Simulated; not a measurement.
`CO[SiH2]OC` → `OCCO[SiH3]`  (isomerisation)

Calculated with an electronic-structure code (gas phase, PBE0-D4/def2-TZVP geometries, no zero-point term in ΔE). CCSD(T)/CBS is the MP2 limit (def2-TZVPP, def2-QZVPP) plus CCSD(T) − MP2 in def2-TZVPP, frozen cores. DFT in def2-TZVPP. B3LYP here is the variant with VWN-RPA as its local correlation; programs differ in this. Each species was taken in one conformer, which may not be the lowest.

**Question.** Is it downhill or uphill in electronic energy at CCSD(T)/CBS, and by how much? (Estimate.)

**Answer.** The calculation gave: Uphill: ΔE = +29.7 kcal/mol.

**Question.** What do these levels give: r2SCAN-D4, B3LYP-D4, ωB97M-V, r2SCAN, SCS-MP2/def2-TZVPP, CCSD/def2-TZVPP? (Best estimate.)

**Answer.** Computed: r2SCAN-D4 29.9, B3LYP-D4 30.7, ωB97M-V 29.7, r2SCAN 29.9, SCS-MP2/def2-TZVPP 30.5, CCSD/def2-TZVPP 29.7 kcal/mol.

Largest T1 diagnostic among the species: 0.011.

In def2-TZVPP, CCSD(T) changes the Hartree–Fock value by −2.7 kcal/mol (the triples alone add −0.3 kcal/mol) and MP2 changes it by −1.8 kcal/mol.

Wall-clock times of runs on species here (13 atoms): PBE0-D4/def2-TZVPP single point (2 runs), 3.3 to 3.4 s each; CCSD(T)/def2-TZVPP single point (2 runs), 2.5 to 4.6 min each. They ran on 4 threads of Arm Neoverse V1 or Intel Xeon Platinum 8259CL. The hosts were shared with other jobs. The program was a development build.
